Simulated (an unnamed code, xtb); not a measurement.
C6H7Cl2+: which of two isomers lies lower

Structure a is `ClC(Cl)[C@@H]1C=C[CH+]C1`, a singlet and structure b is `C[CH+]/C=C/C(Cl)=C/Cl`, a singlet. Both are isolated ions in the gas phase, relaxed with B3LYP/def2-SVP; each stands in its lowest conformer found.

Energies in hartree; the thermal terms are from GFN2-xTB frequencies at re-optimised GFN2-xTB minima (ideal gas, soft modes damped towards free rotors, one conformer each, 298.15 K, 1 atm) and include the zero-point energy:

|  | a | b |
| --- | --- | --- |
| E, CCSD(T)/def2-SVP | −1150.687716 | −1150.682118 |
| E, MP2/def2-SVP | −1150.574387 | −1150.568218 |
| E, MP2/def2-TZVPP | −1151.418313 | −1151.412510 |
| zero-point energy | 0.108261 | 0.106918 |
| H(298 K) − E | 0.117410 | 0.117448 |
| G(298 K) − E | 0.074284 | 0.071170 |

Correct the CCSD(T) difference for the basis set by the MP2 change, then work out ΔE, ΔE₀, ΔH and ΔG for a → b in kJ/mol (1 Eh = 2625.50 kJ/mol) and the equilibrium ratio [b]/[a].

1. Differences b − a: CCSD(T) +0.005598, MP2 in the small set +0.006169, MP2 in the large set +0.005803 Eh.
2. ΔE = +0.005598 + (+0.005803 − (+0.006169)) = +0.005232 Eh = +13.74 kJ/mol.
3. ΔE₀ = ΔE + ΔZPE = +0.005232 + (−0.001343) Eh = +10.21 kJ/mol.
4. ΔH = ΔE + (+0.000038) Eh = +13.84 kJ/mol.
5. ΔG = ΔE + (−0.003114) Eh = +5.56 kJ/mol, so ΔS = (ΔH − ΔG)/T = +27.8 J/(mol K).
6. kT = 0.9442 mEh, so K = [b]/[a] = exp(−ΔG/kT) = exp(−2.24) ≈ 0.11.

Structure a is favoured at this temperature. An error of 4 kJ/mol in ΔG would change K by a factor of 5. r2SCAN-D4/def2-SVP, B3LYP/def2-SVP gave ΔE the other sign. Mirror images and further conformers aren't counted.

As drawn, b has 1 C=C in place of 2 C–C. Structure a has a 5-membered ring, b no ring.

Other levels gave ΔE = +10.1 (GFN2-xTB); +149.3 (HF/STO-3G, GFN2-xTB geometries); −7.0 (r2SCAN-D4/def2-SVP, GFN2-xTB geometries); −20.8 (B3LYP/def2-SVP); +24.6 (HF/def2-SVP); +16.2 (MP2/def2-SVP); +14.7 (CCSD(T)/def2-SVP) kJ/mol. The correlated steps freeze 16 core orbitals. Programs: unnamed code, xtb 6.7.1.

Wall-clock times with 15 atoms in the input: unnamed code (10 runs), 0.2 to 36 s each. They ran on 4 threads of Arm Neoverse V2. The times give a sense of scale. The hosts were shared with other jobs. The unnamed code was a development build.
